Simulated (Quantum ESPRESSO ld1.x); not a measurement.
Problem. This ld1.x (Quantum ESPRESSO 7.5) run is given with its output. Can the result be used, and if not, why?

```
 &input
    zed=50.0,
    iswitch=1,
    rel=1,
    lsd=1,
    dft='SLA-NOC',
    config='[Kr] 4d10 5s2 5p0.5 4f0.5 6s0 5d0',
    prefix='ld1',
    max_out_wfc=37,
    file_charge='ld1.rho',
 /
```

```
     Program LD1 v.7.5 starts

     Message from routine scf:
     warning: at least one error in KS equations
     --------------------------- All-electron run ----------------------------

     scalar relativistic calculation

     atomic number is 50.00
     dft =SLA-NOC   lsd =1 sic =0 latt =0  beta=0.20 tr2=1.0E-14
     Exchange-correlation= SLA-NOC
                           (   1   0   0   0   0   0   0)
     mesh =2065 r(mesh) =  99.48203 a.u. xmin = -8.00 dx = 0.00800
     1 Ry =  13.60569312 eV, c = 137.03599908

     n l     nl                  e(Ry)          e(Ha)          e(eV)
     1 0     1S 1( 1.00)     -2130.7255     -1065.3628    -28989.9977
     2 0     2S 1( 1.00)      -322.3835      -161.1918     -4386.2513
     2 1     2P 1( 3.00)      -289.6563      -144.8281     -3940.9745
     3 0     3S 1( 1.00)       -62.8102       -31.4051      -854.5764
     3 1     3P 1( 3.00)       -52.1154       -26.0577      -709.0664
     4 0     4S 1( 1.00)       -10.6275        -5.3138      -144.5950
     4 1     4P 1( 3.00)        -7.3879        -3.6939      -100.5173
     3 2     3D 1( 5.00)       -35.5999       -17.8000      -484.3618
     4 2     4D 1( 5.00)        -2.7117        -1.3559       -36.8951
     5 0     5S 1( 1.00)        -1.5598        -0.7799       -21.2225
     5 1     5P 1( 0.50)        -0.9855        -0.4928       -13.4087
     4 3     4F 1( 0.50)         0.0000         0.0000         0.0000
     6 0     6S 1( 0.00)        -0.4550        -0.2275        -6.1909
     5 2     5D 1( 0.00)        -0.3904        -0.1952        -5.3110
     1 0     1S 2( 1.00)     -2130.7247     -1065.3624    -28989.9865
     2 0     2S 2( 1.00)      -322.3833      -161.1917     -4386.2486
     2 1     2P 2( 3.00)      -289.6558      -144.8279     -3940.9679
     3 0     3S 2( 1.00)       -62.8096       -31.4048      -854.5676
     3 1     3P 2( 3.00)       -52.1147       -26.0574      -709.0568
     4 0     4S 2( 1.00)       -10.6262        -5.3131      -144.5769
     4 1     4P 2( 3.00)        -7.3861        -3.6931      -100.4931
     3 2     3D 2( 5.00)       -35.5993       -17.7997      -484.3536
     4 2     4D 2( 5.00)        -2.7062        -1.3531       -36.8191
     5 0     5S 2( 1.00)        -1.5209        -0.7604       -20.6928
     5 1     5P 2( 0.00)        -0.9390        -0.4695       -12.7751
     4 3     4F 2( 0.00)         0.0000         0.0000         0.0000
     6 0     6S 2( 0.00)        -0.4246        -0.2123        -5.7767
     5 2     5D 2( 0.00)        -0.3501        -0.1750        -4.7631

     final scf error:  5.9E-15 reached in  29 iterations

     Etot =  -12333.343042 Ry,   -6166.671521 Ha, -167803.680605 eV
     Total magnetization:    1.00 Bohr mag.

     Ekin =   12881.038905 Ry,    6440.519453 Ha,  175255.462452 eV
     Encl =  -29807.322954 Ry,  -14903.661477 Ha, -405549.288924 eV
     Eh   =    4901.496287 Ry,    2450.748143 Ha,   66688.254323 eV
     Exc  =    -308.555280 Ry,    -154.277640 Ha,   -4198.108455 eV
```

Solution. No. The residual met the threshold, but the solution is spurious: no bound state was found for the occupied 4f up in the last potential (the eigenvalue is printed as zero or positive), so the printed total energy is not to be used.

Time and hardware: the calculation behind this lasted 1.9 s of wall time on one thread (processor not recorded).
